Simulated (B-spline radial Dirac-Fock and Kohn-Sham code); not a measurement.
**Po⁴⁴⁺: scattering cross sections and density moments**

System: polonium as Po⁴⁴⁺, [Kr] 4d4.

Input of the calculation (task.json; shells as n, l, electrons):

```json
{"items": [{
  "Z": 84,
  "q": 44,
  "cfg": [[1, 0, 2], [2, 0, 2], [2, 1, 6], [3, 0, 2], [3, 1, 6], [3, 2, 10], [4, 0, 2], [4, 1, 6], [4, 2, 4]],
  "A": 209,
  "rrms": 5.5628,
  "do": ["scatter"],
  "s": [0.0, 0.04, 0.05, 0.07, 0.08, 0.11, 0.14, 0.18, 0.22, 0.29, 0.36, 0.46, 0.59, 0.75, 0.96, 1.23, 1.56, 1.99, 2.54, 3.24, 4.13, 5.27, 6.72],
  "pz": [0, 0.1, 0.2, 0.3, 0.4, 0.5, 0.6, 0.8, 1.0, 1.2, 1.4, 1.6, 1.8, 2.0, 2.5, 3.0, 4.0, 5.0, 7.0, 10.0, 15.0, 20.0, 30.0, 40.0, 60.0, 100.0],
  "hv_scatter": [2000, 8047.8, 17479.3, 20000, 50000, 100000, 200000, 500000]
}]}
```

Run with: `python xray_run.py task.json out`

These are calculated numbers from a radial finite-basis atomic code; the model is configuration-average Dirac-Fock orbitals.

| Item | Value |
| --- | --- |
| Sum of ⟨r⟩ | 7.576 bohr |
| Sum of ⟨r²⟩ | 2.236 bohr² |
| Sum of ⟨1/r⟩ | 595.03 per bohr |
| Langevin diamagnetic susceptibility | -1.77 × 10⁻⁶ cm³/mol |
| Lamb shielding (α²/3)Σ⟨1/r⟩ | 10560 ppm |

Coherent scattering is the Thomson cross section weighted by f₀², without anomalous dispersion; incoherent scattering is Klein-Nishina weighted by S. The Lamb formula is the non-relativistic shielding expression. Electron correlation is left out. A dash stands where the photon energy is too low for the approximation behind that column; near and below the binding energies the other columns are rough too.

```csv
hν (keV),coherent (b),incoherent (b),incoherent per electron (b)
2,1053,–,–
8.0478,906.3,–,–
17.4793,590.9,5.120,0.128
20,524.7,5.937,0.148
50,179.9,11.60,0.290
100,62.90,14.15,0.354
200,19.25,13.95,0.349
500,3.617,11.00,0.275
```

Incoherent scattering overtakes coherent scattering between 200 and 500 keV.
